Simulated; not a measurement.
Reactions of CH₅BrOSi, SMILES `OC[SiH2]Br`.

Calculated with an electronic-structure code (gas phase, PBE0-D4/def2-TZVP geometries, no zero-point term in ΔE). CCSD(T)/CBS adds triple-zeta CCSD(T) − MP2 to the extrapolated MP2 energy (def2 sets, frozen cores). This one scheme is used for every species. Functionals use def2-TZVPP. For Br outer-core shells are correlated without core-valence functions, which leaves a few kJ/mol of doubt a bond. Scalar relativity is left out up to krypton. One conformer a species, not always the lowest.

```csv
reaction,CCSD(T)/CBS(def2) (kJ/mol)
`OC[SiH2]Br` + `BN` → `BN[SiH2]CO` + HBr,?
`OC[SiH2]Br` + `O[SiH2][SiH3]` → `OC[SiH](O)[SiH3]` + `[SiH3]Br`,?
`OC[SiH2]Br` + H–F → `OC[SiH2]F` + HBr,-29
`OC[SiH2]Br` + H–F → `FC[SiH2]Br` + H₂O,5
`OC[SiH2]Br` + `BO` → `BOC[SiH2]Br` + H₂O,-8
`OC[SiH2]Br` + `O=CCO` → `O=CCOCO` + `[SiH3]Br`,37
`OC[SiH2]Br` + HBr → `Br[SiH2]Br` + CH₃OH,?
`OC[SiH2]Br` + `N[SiH3]` → `[SiH3]N[SiH2]Br` + CH₃OH,-82
`OC[SiH2]Br` + H₂ → `[SiH3]Br` + CH₃OH,-27
```

Fill in the missing values. (Best estimate.)

Computed: `OC[SiH2]Br` + `BN` → `BN[SiH2]CO` + HBr: +60.3 kJ/mol; `OC[SiH2]Br` + `O[SiH2][SiH3]` → `OC[SiH](O)[SiH3]` + `[SiH3]Br`: +3.5 kJ/mol; `OC[SiH2]Br` + HBr → `Br[SiH2]Br` + CH₃OH: -101.9 kJ/mol.

Largest T1 diagnostic: 0.014, for `O=CCO`.

Wall times of runs on species here (2 to 13 atoms): PBE0-D4/def2-TZVPP single point (20 runs), 0.05 to 5.5 s each; PBE0-D4/def2-TZVP vibrational analysis (16 runs), 0.15 s to 2.2 min each. They ran on 2 to 4 threads of various AMD EPYC, Arm Neoverse and Intel Xeon processors (where recorded). Some hosts were shared with other jobs. The program was a development build.
